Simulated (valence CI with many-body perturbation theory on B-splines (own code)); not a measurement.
# Ra16+: what each term of the Hamiltonian does

Calculated by configuration interaction combined with many-body perturbation theory (CI+MBPT): four valence electrons over a frozen Dirac-Fock core [Xe] 4f14, radial functions for each j: 9 s, 9 p, 10 d, 8 f, 5 g, 3 h, 1 i, with the one-electron correlation potential Σ1, the two-electron term Σ2, the three-electron term Σ3, Breit, model QED; selected CI, second order for the rest (own B-spline code, finite nucleus).

No measured spectrum was set against this ion. As an estimate, terms of the open shell hold to 2 to 4 % of their energy, and close levels can change places. The list stops below the first excitations out of the core. Only levels of the ground parity were solved; by the run's estimate the other parity begins above the list, which can be wrong where configurations are misplaced.

Each rung adds one term. CI alone is the Dirac-Coulomb CI over the frozen core; QED comes last and gives the full result, which names the levels. Energies are above (5d3/2^4) J=0 on the same rung, in cm⁻¹.

Levels are named by their leading jj configuration (3d3/2^4 stands for four electrons in 3d with j = 3/2), which in mixed levels can hold well under half, so a name can repeat and another be missing. Letters in brackets count levels of one name in rising energy.

```csv
Level,CI alone,Σ1,Σ2,Σ3,Breit,QED,Full
(5d3/2^3 5d5/2) J=1,41548,+1081,+177,+277,-921,+145,42305
(5d3/2^3 5d5/2) J=2,60672,+1305,-327,+132,-1111,+170,60842
(5d3/2^3 5d5/2) J=4,63406,+1145,-1174,-81,-1018,+145,62422
(5d3/2^3 5d5/2) J=3,67822,+1283,-852,-54,-1084,+163,67278
(5d3/2^2 5d5/2^2) J=0 [a],98132,+2132,+1164,-29,-1770,+283,99912
(5d3/2^2 5d5/2^2) J=2 [a],103373,+1996,+7.3,+67,-1669,+263,104037
(5d3/2^2 5d5/2^2) J=4 [a],104008,+2209,-536,+183,-1915,+290,104239
(5d3/2^2 5d5/2^2) J=3 [a],106822,+2144,-724,-29,-1817,+281,106676
(5d3/2^2 5d5/2^2) J=5,115575,+2212,-1794,-24,-1936,+286,114319
(5d3/2^2 5d5/2^2) J=1,117411,+2251,+289,-41,-1863,+293,118340
(5d3/2^2 5d5/2^2) J=6,121740,+2250,-2412,+35,-2017,+288,119884
(5d3/2^2 5d5/2^2) J=3 [b],127271,+2175,-1313,-324,-1843,+281,126247
(5d3/2^2 5d5/2^2) J=4 [b],127587,+2258,-1347,-482,-1950,+291,126357
(5d3/2^2 5d5/2^2) J=2 [b],127971,+2246,-664,-243,-1895,+292,127706
(5d3/2^2 5d5/2^2) J=2 [c],145211,+2299,+1019,-397,-1876,+296,146551
(5d3/2^2 5d5/2^2) J=4 [c],150524,+2633,-1071,-241,-2169,+334,150009
(5d3/2 5d5/2^3) J=3 [a],163723,+3212,+661,-209,-2701,+425,165111
(5d3/2 5d5/2^3) J=4 [a],166543,+2906,-459,-423,-2518,+389,166439
(5d3/2^2 5d5/2^2) J=2 [d],168691,+2456,-808,-706,-1998,+315,167951
```

The middle columns are the shifts that each term adds.

(1) How does the ionisation energy move along the ladder, and which term matters most?

## Answers

(1) CI alone 354.23, + Σ1 356.29, + Σ2 357.72, + Σ3 357.74, + Breit 357.55, + QED 357.59 eV. The largest step is Σ1, 2.06 eV. NIST lists 356 ± 3 eV (theoretical).

Timing: the run behind this took 3.1 min of wall time on one thread of Arm Neoverse V1. The host was shared with other jobs.
